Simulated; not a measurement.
The numbers below are computed, except where a source is named.
U6+, 86 electrons, occupied as [Rn] (the NIST ground configuration). Code: a radial shooting solver on a logarithmic mesh with Libxc functionals. Model: scalar-relativistic Kohn-Sham, SCAN, spin-polarised, spherical densities, finite nucleus; meta-GGA in the generalised Kohn-Sham scheme; Fermi nuclear charge, rms radius 5.8571 fm.

Unscreened Slater integrals over Kohn-Sham orbitals (eV). They are taken over the spin-up orbitals.

integral    value
F0(6p,6p)  15.012
F2(6p,6p)  8.3043
F0(6p,6s)  16.027
G1(6p,6s)  10.303
F0(6p,5d)  18.021
F2(6p,5d)  6.4341
G1(6p,5d)  1.9493
G3(6p,5d)  1.8914
F0(6p,5p)  18.441
F2(6p,5p)  5.6401
G0(6p,5p)  1.0068
G2(6p,5p)  1.3970
F0(6s,6s)  17.419
F0(6s,5d)  20.343
G2(6s,5d)  3.5691
F0(6s,5p)  20.927
G1(6s,5p)  1.9087
F0(5d,5d)  28.106
F2(5d,5d)  14.932
F4(5d,5d)  10.187
F0(5d,5p)  30.085
F2(5d,5p)  15.774
G1(5d,5p)  19.681
G3(5d,5p)  12.431
F0(5p,5p)  32.678
F2(5p,5p)  17.669

The run behind this took 0.28 s of wall time on one thread (processor not recorded).
